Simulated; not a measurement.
One change: `[NH2][Cd][O][SiH3]` becomes `[NH2][Zn][O][SiH3]`.

PBE0-D4/def2-TZVP geometries, multiplicity 1. Each molecule was computed in one conformer, which needn't be the lowest.

Elements past krypton have def2 core potentials. Scalar relativity is left out up to krypton.

| property | `[NH2][Cd][O][SiH3]` |
| --- | --- |
| LUMO energy (B3LYP/def2-TZVPP) / eV | -1.60 |
| HOMO energy (B3LYP/def2-TZVPP) / eV | -7.20 |
| zero-point energy (PBE0-D4/def2-TZVP) / kJ/mol | 140.9 |
| HOMO energy (PBE0/def2-TZVPP) / eV | -7.41 |
| LUMO energy (ωB97M-V/def2-TZVPP) / eV | 0.36 |
| HOMO–LUMO gap (PBE0/def2-TZVPP) / eV | 6.13 |

Problem. Give the same properties after the change, and the shifts. (Best estimate.)

Solution. Computed: 
```csv
property,`[NH2][Zn][O][SiH3]`,shift
LUMO energy (B3LYP/def2-TZVPP) / eV,-1.24,0.36
HOMO energy (B3LYP/def2-TZVPP) / eV,-7.12,0.08
zero-point energy (PBE0-D4/def2-TZVP) / kJ/mol,141.6,0.7
HOMO energy (PBE0/def2-TZVPP) / eV,-7.34,0.07
LUMO energy (ωB97M-V/def2-TZVPP) / eV,0.60,0.24
HOMO–LUMO gap (PBE0/def2-TZVPP) / eV,6.42,0.29
```

With PBE0 the HOMO rises by 0.07 eV and the LUMO rises by 0.36 eV, so the gap widens by about 0.29 eV. PBE moves the HOMO by 0.11 eV and ωB97M-V by 0.02 eV.

B3LYP here is the variant with VWN-RPA as its local correlation; programs differ in this.

Wall-clock times of runs on species here (9 atoms): PBE0-D4/def2-TZVPP single point (2 runs), 2.4 to 3.2 s each; B97M-V/def2-TZVPP single point (2 runs), 6.5 to 9 s each; PBE0-D4/def2-TZVP relaxation (2 runs), 79 s to 2.1 min each; PBE0-D4/def2-TZVP vibrational analysis (2 runs), 1.7 to 1.9 min each. They ran on 4 threads of Arm Neoverse V1 or Intel Xeon Platinum 8259CL. The hosts were shared, and the program was a development build.
